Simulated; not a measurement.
def2 core potentials replace the inner electrons of Sn.

## C9H25N3Sn, SMILES `C[CH](C)[Sn]([N](C)C)([N](C)C)[N](C)C` (charge 0, multiplicity 1)

All values below come from an electronic-structure code with PBE0-D3(BJ)/def2-SVP.

The HOMO comes out as -5.46 eV. The dipole moment comes out as 1.39 D and the LUMO comes out as 0.47 eV. The HOMO–LUMO gap is 5.93 eV and the vertical ionisation energy (Delta-SCF) comes out as 6.91 eV. The adiabatic ionisation energy (no zero-point term) is 6.68 eV. The hole reorganisation energy (four-point) comes out as 0.857 eV and the total energy comes out as -735.5556 Ha.

```xyz
38

C      0.3112     2.7152    -1.3744
C     -0.2318     2.2120    -0.0418
C     -1.7098     2.5367     0.1418
Sn     0.0613     0.0695     0.0928
N     -0.7641    -0.6627     1.8157
C     -0.7182     0.1039     3.0295
C     -0.7618    -2.0856     2.0295
N     -0.8799    -1.0677    -1.3084
C     -0.3586    -1.1466    -2.6450
C     -2.2897    -1.3248    -1.2032
N      2.0189    -0.4078    -0.2613
C      2.3893    -1.7965    -0.3254
C      3.0744     0.4514     0.1974
H      0.1826     3.8085    -1.4618
H      1.3814     2.4937    -1.5045
H     -0.2230     2.2578    -2.2234
H      0.3472     2.6617     0.7829
H     -2.3237     2.0711    -0.6466
H     -2.1015     2.1879     1.1094
H     -1.8811     3.6262     0.0847
H      0.1768    -0.1032     3.6569
H     -0.7249     1.1856     2.8180
H     -1.6029    -0.1035     3.6648
H     -0.7997    -2.6204     1.0674
H      0.1326    -2.4494     2.5814
H     -1.6484    -2.3999     2.6159
H      0.7184    -0.9169    -2.6534
H     -0.4836    -2.1652    -3.0651
H     -0.8572    -0.4485    -3.3536
H     -2.9094    -0.6377    -1.8211
H     -2.6231    -1.2256    -0.1584
H     -2.5355    -2.3545    -1.5335
H      3.2283    -1.9513    -1.0333
H      1.5438    -2.4053    -0.6825
H      2.7146    -2.2138     0.6528
H      2.7470     1.5034     0.2278
H      3.4519     0.1949     1.2120
H      3.9479     0.4075    -0.4840
```
Charge 0, spin multiplicity 1.
